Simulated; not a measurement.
All-electron atom: Ga2+ in [Ar] 3d10 4s1. Method: Dirac Kohn-Sham, exchange-only PBE, spin-unpolarised, spherical densities, finite nucleus; Fermi nuclear charge, rms radius 3.9973 fm; computed with a radial shooting solver on a logarithmic mesh with Libxc functionals.

Normalised radial functions P(r) = r R(r) (large component), r in bohr:

| r | 3s1/2 | 3d5/2 |
|---|---|---|
| 0.005316 | 0.1951 | 0.0001 |
| 0.007931 | 0.2640 | 0.0002 |
| 0.01183 | 0.3407 | 0.0005 |
| 0.01765 | 0.4071 | 0.0017 |
| 0.02612 | 0.4251 | 0.0051 |
| 0.03897 | 0.3347 | 0.0148 |
| 0.05813 | 0.0732 | 0.0409 |
| 0.08672 | -0.3443 | 0.1047 |
| 0.1283 | -0.7015 | 0.2373 |
| 0.1915 | -0.6079 | 0.4752 |
| 0.2856 | 0.1746 | 0.7916 |
| 0.4261 | 1.1301 | 1.0510 |
| 0.6306 | 1.3470 | 1.0726 |
| 0.9408 | 0.7902 | 0.8332 |
| 1.404 | 0.2302 | 0.4897 |
| 2.094 | 0.0281 | 0.2040 |
| 3.099 | 0.0011 | 0.0528 |
| 4.623 | 0.0000 | 0.0061 |
| 6.896 | 0.0000 | 0.0002 |

3s1/2: eigenvalue -167.02 eV, 2 radial nodes at r = 0.0629, 0.266 bohr, <r> = 0.652 bohr, 90 % of the charge inside 0.977 bohr. 3d5/2: eigenvalue -37.933 eV, 0 radial nodes, <r> = 0.803 bohr, 90 % of the charge inside 1.38 bohr.

Cost: the calculation behind this took 0.09 s on one thread (processor not recorded).
